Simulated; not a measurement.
Cf, configuration [Rn] 5f10 7s2. Method: scalar-relativistic Kohn-Sham, exchange-only PBE, spin-polarised, spherical densities, finite nucleus; open shells are filled with parallel spins first (spin-orbit coupling, left out, can overturn this in heavy ions); Fermi nuclear charge, rms radius 5.84 fm (estimated from 0.836 A^(1/3) + 0.57 fm); computed with a radial shooting solver on a logarithmic mesh with Libxc functionals.

Normalised radial functions P(r) = r R(r), r in bohr:

```
   r/bohr * 6p down, o 5f up, + 7s down (the largest magnitude, 0.991, reaches the edge; | marks zero, & curves that meet)
 0.001349                             &+
 0.001596                             &+
 0.001873                             &+
 0.002198                             &+
 0.002579                             &+
 0.003027                             &+
 0.003581                             o&
 0.004202                             o&
 0.004931                             o&
 0.005787                             o&
 0.006845                             o&
 0.008033                             o+*
 0.009427                             o+*
  0.01106                             & *
  0.01298                             &  *
  0.01536                             &  *
  0.01802                            +o   *
  0.02115                            +o   *
  0.02482                            +o    *
  0.02936                           + o   *
  0.03445                           + o   *
  0.04043                            +|o *
  0.04744                            +|o*
  0.05568                             & o
  0.06586                          *  |+o
  0.07729                        *    | +o
   0.0907                       *     | +  o
   0.1064                       *     | +    o
   0.1259                         *   |+       o
   0.1478                            *+          o
   0.1734                           + |  *         o
   0.2035                          +  |      *      o
   0.2388                          +  |        *   o
   0.2825                           + |      *   o
   0.3315                             |+ *  o
    0.389                         *  o|  +
   0.4565                   * o       |   +
     0.54             o  *            |   +
   0.6337       o           *         |+
   0.7436   o                      *+ |
   0.8727  o                     +    |     *
    1.024   o                  +      |              *
    1.211      o                +     |                     *
    1.422          o               +  |                        *
    1.668              o              | +                    *
    1.958                  o          |     +             *
    2.316                     o       |          +  *
    2.718                       o     |         *   +
    3.189                         o   |     *        +
    3.743                           o |  *           +
    4.392                            o|*           +
    5.195                            o|*         +
    6.097                             &       +
    7.155                             &    +
    8.396                             &  +
    9.932                             & +
    11.66                             &+
    13.68                             &
```

6p down: eigenvalue -22.253 eV, 4 radial nodes at r = 0.0546, 0.155, 0.353, 0.788 bohr, <r> = 1.68 bohr, 90 % of the charge inside 2.45 bohr. 5f up: eigenvalue -4.151 eV, 1 radial node at r = 0.385 bohr, <r> = 1.19 bohr, 90 % of the charge inside 1.93 bohr. 7s down: eigenvalue -3.277 eV, 6 radial nodes at r = 0.0137, 0.0570, 0.147, 0.320, 0.672, 1.57 bohr, <r> = 4.12 bohr, 90 % of the charge inside 6.22 bohr.

Time and hardware: the run behind this needed 0.38 s of wall time on one thread (processor not recorded).
